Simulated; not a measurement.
Two isomers of C2H3IO: A = `CC(=O)I`, B = `IC1CO1`.

Calculated with an electronic-structure code (gas phase, PBE0-D4/def2-TZVP geometries, no zero-point term in ΔE). CCSD(T)/CBS adds triple-zeta CCSD(T) − MP2 to the extrapolated MP2 energy (def2 sets, frozen cores). Functionals use def2-TZVPP. def2 core potentials past Kr. For I outer-core shells are correlated without core-valence functions, which leaves a few kJ/mol of doubt a bond.

Q: Which is lower in electronic energy at CCSD(T)/CBS, and by how much? (Best estimate.)

A: Computed: A, by 148.5 kJ/mol.

Q: Give E(B) − E(A) in kJ/mol with PBE-D4, LDA (SPW92), B2PLYP, PBE0-D4, CCSD(T)/def2-TZVPP, CCSD(T)/def2-SVP, CCSD/def2-TZVPP. (An estimate is asked.)

A: Computed: PBE-D4 153.7, LDA (SPW92) 142.1, B2PLYP 159.9, PBE0-D4 145.2, CCSD(T)/def2-TZVPP 148.6, CCSD(T)/def2-SVP 163.4, CCSD/def2-TZVPP 145.2. None reverses the order clearly.

Q: Does the order hold for the free energy at 298.15 K (harmonic terms from PBE0-D4)? (Best estimate.)

A: The calculation gave: Yes: G(B) − G(A) = +154.5 kJ/mol.

Largest T1 diagnostic: 0.014.

In def2-TZVPP, CCSD(T) changes the Hartree–Fock value by −9.9 kJ/mol (the triples alone add +3.4 kJ/mol) and MP2 changes it by −9.2 kJ/mol. From BLYP to BHLYP (50 % exact exchange), in def2-TZVPP and without D4, E(B) − E(A) moves by −15.9 kJ/mol.

Wall-clock times of runs on species here (7 atoms): PBE-D4/def2-TZVPP single point (2 runs), 1.6 to 2.9 s each; CCSD(T)/def2-SVP single point (2 runs), 3 to 6 s each; PBE0-D4/def2-TZVP relaxation (2 runs), 15 to 31 s each; CCSD(T)/def2-TZVPP single point (2 runs), 68 s to 2.2 min each. They ran on 2 to 4 threads of Arm Neoverse V1. The hosts were shared, and the program was a development build.
